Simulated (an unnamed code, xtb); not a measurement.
One start relaxed at several levels (xtb for GFN2-xTB, else the unnamed code in def2-TZVP; the unnamed code runs restricted): C2H8Al2 (intended: SMILES [CH3][AlH][CH2][AlH2]), torsions set: C1-Al2-C3-Al4 = 120 deg, H5-C1-Al2-C3 = 0 deg, Al2-C3-Al4-H11 = -60 deg.

```xyz
12

C     -1.7399     0.9885     1.2393
Al    -0.0824     0.9586     0.1374
C      1.0956    -0.6445     0.1700
Al     1.2283    -1.3935    -1.6694
H     -1.8326     0.0328     1.7946
H     -2.6198     1.1195     0.5764
H     -1.6892     1.8322     1.9577
H      0.3056     2.2194    -0.7615
H      0.6678    -1.4069     0.8527
H      2.1056    -0.3532     0.5244
H     -0.0874    -1.8892    -2.4257
H      2.6485    -1.4635    -2.3959
```
Charge 0, spin multiplicity 1.

Bonds are judged by distance (1.2 times the sum of covalent radii, 1.32 for bridging hydrogen, 1.5 where pieces are held stiffly; atoms across a flat four-ring of two O, N, S or halogen bridges, and doubly bridged s-block atoms, are not joined).

```csv
level,first stationary point,lowering from it (kcal/mol),final structure,point group,Al–C bonds (Å),Al–H bonds (Å),C–H bonds (Å),lowest mode (cm⁻¹),"rough cost (core-s, shared machine)"
GFN2-xTB,minimum,0.0,"formed Al–Al (bonds: 1 Al–Al, 3 Al–C, 3 Al–H, 5 C–H)",C1,1.986 to 2.009,1.557 to 1.667,1.097 to 1.101,53,-
PBE,minimum,0.0,same bonds,C1,1.945 to 1.965,1.599 to 1.603,1.100 to 1.104,40,400
PBE0,minimum,0.0,same bonds,C1,1.934 to 1.954,1.590 to 1.593,1.092 to 1.098,31,700
```

GFN2-xTB: The intended structure (SMILES [CH3][AlH][CH2][AlH2]) lies 3.20 kcal/mol higher at this level.
